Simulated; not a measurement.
An input meant for Ta₂C₂ (charge 0, singlet; scaled by 1.25).

```yaml
crystal:
  periodic: [false, false, false]
  atoms:
    - {symbol: Ta, position_ang: [1.047550, 1.042943, -0.644272]}
    - {symbol: Ta, position_ang: [-0.513675, -1.346074, 0.724155]}
    - {symbol: C, position_ang: [-0.071550, 0.897567, 1.485353]}
    - {symbol: C, position_ang: [-0.462325, -0.594436, -1.565236]}
basis:
  gaussian: {orbitals: def2-mTZVP}
hamiltonian: {xc: {name: wB97X-D}}
scf: {lower_state_search: light}
```

```sh
$ dft run in.yaml --threads 4 --pin off --events-out ev --progress --plain --max-ram 3916MiB
```

Output, abridged:

```
Error: YAML parse error: error: line 10 column 19: hamiltonian.xc: no functional is named "wB97X-D"; the names, which are not case-sensitive, are SVWN5, SPW92, PBE, PBE0, PBEsol, revPBE, revPBE0, RPBE, rPW86-PBE, HSE06, wPBEh, LC-wPBE, HISS, HF, BLYP, B3LYP, B3LYP5, BHLYP, CAM-B3LYP, r2SCAN, r2SCANh, r2SCAN0, r2SCAN50, B97, wB97, wB97X, wB97X-V, B97M-V, wB97M-V, B2PLYP, B2GP-PLYP, PBE0-DH, PBE-QIDH
 8 | basis:
 9 |   gaussian: {orbitals: def2-mTZVP}
10 | hamiltonian: {xc: {name: wB97X-D}}
11 | scf: {lower_state_search: light}
```

**Question.** What is wrong with this run?

**Answer.** The method's name isn't one that the program takes here. The program refused the input.

The run behind this (4 atoms in its input) lasted 0.05 s of wall time on 4 threads of Arm Neoverse V2. The host was shared with other jobs. The program was a development build.
